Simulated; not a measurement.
Basis-set extrapolation for CH8N2SSi (`NC(N)([SiH3])S`) (PBE0-D4/def2-TZVP geometry, frozen core). Multiplicity 1, RHF reference.

```csv
,def2-TZVPP,def2-QZVPP
HF,-837.947983,-837.975725
MP2 correlation,-0.912547,-0.979602
CCSD(T) correlation,-1.008155,not run
```

Energies in hartree. Use E(X) = E(∞) + A·exp(−7.88·√X) for Hartree–Fock and E(X) = E(∞) + B·X^(−2.97) for correlation, with X = 3 and 4, and add CCSD(T) minus MP2 of the smaller set to the MP2 limit.

Q: What is the CCSD(T) energy at the basis-set limit?

A: HF limit: -837.975725 + (-0.027742) × 0.13774 = -837.97955. MP2 limit: -0.979602 + (-0.067055) × 0.74074 = -1.02927. Higher-order term: -1.008155 − (-0.912547) = -0.09561. Total: -839.10443 hartree, 389.3 kJ/mol below CCSD(T)/def2-TZVPP.

Wall times of runs on this molecule (13 atoms): PBE0-D4/def2-TZVPP single point, 4.3 s; CCSD(T)/def2-TZVPP single point, 5.2 min. They ran on 4 threads of Arm Neoverse V1. The hosts were shared with other jobs. The program was a development build.
